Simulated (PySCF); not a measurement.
PySCF was given this input:
```python
from pyscf import gto, scf, mcscf, mp
import numpy

mol = gto.Mole()
mol.atom = '''
    C    -2.20137488    1.45475492   -0.37716827
    N    -0.77225338    1.37132745   -0.15072696
    Si    0.15609263   -0.05672438   -0.21963378
    O     0.25759695   -0.63623358   -1.73368662
    Cl    2.00008396    0.40702760    0.45298162
    Cl   -0.72346546   -1.44580945    0.94909028
    H    -2.43900525    1.60492330   -1.43384038
    H    -3.03988935   -0.21030126    0.21643625
    H    -2.61533203    2.28176982    0.20015956
    H    -0.30995698    2.25062308   -0.32313020
    H     0.69694665   -1.45155989   -1.96855882
'''
mol.basis = 'sto-3g'
mol.verbose = 4
mol.build()

mf = scf.RHF(mol)
mf.kernel()
mc = mcscf.CASSCF(mf, 6, 6)
mc.fix_spin_(ss=0.0)
noons, natorbs = mcscf.addons.make_natural_orbitals(mp.MP2(mf).run())
mc.kernel(natorbs)
occ = numpy.linalg.eigvalsh(mc.fcisolver.make_rdm1(mc.ci, mc.ncas, mc.nelecas))[::-1]
ss = mc.fcisolver.spin_square(mc.ci, mc.ncas, mc.nelecas)[0]
print('natural occupations', occ.round(4), ' <S^2>', round(ss, 4))
```

### Question
What does this run give for the nuclear repulsion energy, total energy, SCF-reference HOMO energy, SCF-reference Mulliken (on the basis functions themselves) charges in atom order, SCF-reference dipole moment?

### Answer

| Item | Result |
|---|---|
| nuclear repulsion energy | 471.2070 Eh |
| total energy | -1362.7113 Eh |
| SCF-reference HOMO energy | -8.19 eV |
| SCF-reference Mulliken (on the basis functions themselves) charges in atom order | C1 0.00, N2 -0.56, Si3 1.31, O4 -0.50, Cl5 -0.38, Cl6 -0.38, H7 0.05, H8 -0.01, H9 0.06, H10 0.18, H11 0.22 |
| SCF-reference dipole moment | 2.58 D |
